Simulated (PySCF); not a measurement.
C₄H₁₁Ge, doublet, at a GFN2-xTB geometry; PySCF with HF/STO-3G.

This input is right and runs as meant.

The PySCF input:
```python
from pyscf import gto, scf

mol = gto.M(
    atom='''
C    -2.64509331   -0.82276541   -0.81047347
C    -1.42095029   -0.01714804   -0.67035448
C    -1.68742994    1.30634504    0.03801803
C    -0.36712574   -0.84309364    0.10748349
Ge    1.38766062    0.04858949    0.28047059
H    -3.42863532   -0.74836609   -0.08099224
H    -2.68584290   -1.62846416   -1.51839678
H    -0.99803285    0.18557672   -1.66427522
H    -2.44732141    1.87474809   -0.49348440
H    -2.03392437    1.12874667    1.05412618
H    -0.77504129    1.90166158    0.08030528
H    -0.75677919   -1.07860124    1.09974964
H    -0.21655203   -1.79553859   -0.40591313
H     1.42513809    1.07730803    1.36588330
H     2.46336539   -0.94465778    0.59334479
H     1.77208197    0.73269508   -0.99344755
''',
    basis='sto-3g',
    spin=1,
    verbose=5,
)

mf = scf.UHF(mol)
mf.kernel()
```

It converges to -2207.76006 Eh.

Edit:
```diff
-H    -2.03392437    1.12874667    1.05412618
+H    -2.03392437    1.12874667
```

**Question.** What does the program do after this edit?

**Answer.** The z coordinate of atom 10 was lost. The program stops before any SCF cycle: `ValueError: Coordinates error in H    -2.03392437    1.12874667`.

Edit:
```diff
     basis='sto-3g',
-    spin=1,
+    spin=2,
 )
```

**Question.** Predict the outcome of the edited job.

**Answer.** spin was given the multiplicity 2S+1, but PySCF reads 2S. The program stops before any SCF cycle: `RuntimeError: Electron number 67 and spin 2 are not consistent`.

Edit:
```diff
+H    -2.03392437    1.12874667    1.05412618
```

**Question.** Predict the outcome of the edited job.

**Answer.** The line of atom 10 was pasted twice. The program stops before any SCF cycle: `RuntimeError: Electron number 68 and spin 1 are not consistent`.

Edit:
```diff
-mf = scf.UHF(mol)
+mf = scf.RHF(mol)
 mf.kernel()
```

**Question.** What does the program do after this edit?

**Answer.** A restricted method was typed for an open shell. The run ends without an error, but with the result of another method (restricted open-shell): -2207.75571 Eh against -2207.76006 Eh for the correct input (2.73 kcal/mol). Signs: <S^2> 0.75 in place of 0.76.
